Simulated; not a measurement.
Program: an electronic-structure code. Geometries: PBE0-D4/def2-TZVP. ΔE: electronic, gas phase. CCSD(T)/CBS adds triple-zeta CCSD(T) − MP2 to the extrapolated MP2 energy (def2 sets, frozen cores). This one scheme is used for every species. DFT in def2-TZVPP. HSE06 is defined as in plane-wave codes. def2 core potentials past Kr. For Sn outer-core shells are correlated without core-valence functions, which leaves a few kJ/mol of doubt a bond. Each species was taken in one conformer, which may not be the lowest.

Reaction (ligand exchange at a B–N bond): `CNBF` + `N[CH2][SnH3]` → `FBN[CH2][SnH3]` + CH₃NH₂

| level | ΔE (kJ/mol) | difference from CCSD(T)/CBS |
| --- | --- | --- |
| PBE-D4 | -1.4 | -0.5 |
| revPBE-D4 | -2.2 | -1.3 |
| B97M-V | -0.3 | 0.6 |
| BHLYP-D4 | -0.5 | 0.4 |
| revPBE | 0.0 | 0.9 |
| PBE0 | 0.7 | 1.6 |
| HSE06 | 0.6 | 1.5 |
| CCSD(T)/def2-TZVPP | -0.5 | 0.4 |
| MP2/def2-QZVPP | -0.9 | 0.0 |
| HF/CBS(def2) | 2.9 | 3.8 |
| CCSD(T)/CBS | -0.9 | 0 |

What do rigid-rotor, harmonic-oscillator terms from PBE0-D4/def2-TZVP frequencies (298.15 K, 1 bar) make of the CCSD(T)/CBS value? (An estimate is asked.)

The program gave: ΔZPE = -0.2 kJ/mol, ΔH = -0.5 kJ/mol, ΔS = 2 J/(mol·K), ΔG = -1.1 kJ/mol. Modes under 50 cm⁻¹ make the entropy rough.

Largest T1 diagnostic among the species: 0.013.

In def2-TZVPP, CCSD(T) changes the Hartree–Fock value by −3.4 kJ/mol (the triples alone add −0.7 kJ/mol) and MP2 changes it by −3.6 kJ/mol. Leaving LDA and LC-ωPBE aside and taking each functional with its dispersion term where it has one, the values, not all of them listed here, spread over 3.2 kJ/mol, from BLYP-D4 to ωB97M-V.

CCSD(T)/CBS has its own doubt, a few kJ/mol and more with outer-core shells, so smaller differences from it don't rank the levels.

Wall-clock times of runs on species here (7 to 12 atoms): revPBE-D4/def2-TZVPP single point (4 runs), 0.85 to 2.5 s each on 2 to 4 threads; BHLYP-D4/def2-TZVPP single point (4 runs), 1.2 to 3.8 s each on 2 to 4 threads; CCSD(T)/def2-QZVPP single point, 10 s on one NVIDIA H100 GPU, with 2 threads; PBE0-D4/def2-TZVP vibrational analysis (4 runs), 25 s to 3.5 min each on 2 to 4 threads. They ran on AMD EPYC 7R13 or Arm Neoverse V2 (where recorded). Some hosts and some GPUs were shared with other jobs. The program was a development build.
